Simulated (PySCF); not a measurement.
Here is a computed PBE0-D3(BJ)/def2-SVP geometry (Å):
```
atom  x, y, z in Å
C1    -1.1453   -1.3339    0.7867
B2    -0.3206   -0.1806    0.1024
C3    -1.0240    1.0848   -0.5330
C4     1.2299   -0.3190    0.0979
C5     2.0288    0.5979   -0.4557
F6     3.3499    0.5020   -0.4711
H7    -2.2375   -1.2331    0.7159
H8    -0.8516   -2.3156    0.3749
H9    -0.8725   -1.3835    1.8573
H10   -0.7343    1.9978    0.0174
H11   -0.7046    1.2503   -1.5762
H12   -2.1217    1.0258   -0.5212
H13    1.7301   -1.1830    0.5524
H14    1.6864    1.5144   -0.9493
```

Neutral, closed shell.

Which heavy atoms are bonded, and with what formal order?

C1–B2 1.57 Å (single); B2–C3 1.58 Å (single); B2–C4 1.56 Å (single); C4–C5 1.34 Å (double); C5–F6 1.32 Å (single). Bonds to hydrogen (Å): C1–H7 1.10; C1–H8 1.10; C1–H9 1.11; C3–H10 1.10; C3–H11 1.10; C3–H12 1.10; C4–H13 1.10; C5–H14 1.10.

Which species is it?

`CB(C)/C=C/F`, C4H8BF. Among its features: C=C double bond, C–F bond and three-coordinate boron.

Classify the heavy atoms.

C1/C3: sp3 carbon bound to boron; B2: three-coordinate boron; C4: alkene CH carbon; C5: vinylic C–F carbon; F6: vinyl fluorine.

What is the arrangement about C5?

It has 3 neighbours (C4, F6, H14) and is planar (angles 125.0°, 123.5° and 111.5°, sum 360.0°, 0.00 Å off the plane of its three neighbours).

What is the arrangement about C1?

It has 4 neighbours (B2, H7, H8, H9) and is distorted tetrahedral (angles from 104.8° to 115.2°).

Cost: the PBE0-D3(BJ)/def2-SVP geometry optimisation behind this (14 atoms in its input) took 51 s of wall time on one thread of Arm Neoverse V2, with a peak memory of 0.68 GiB. The host was shared, so the time is rough.
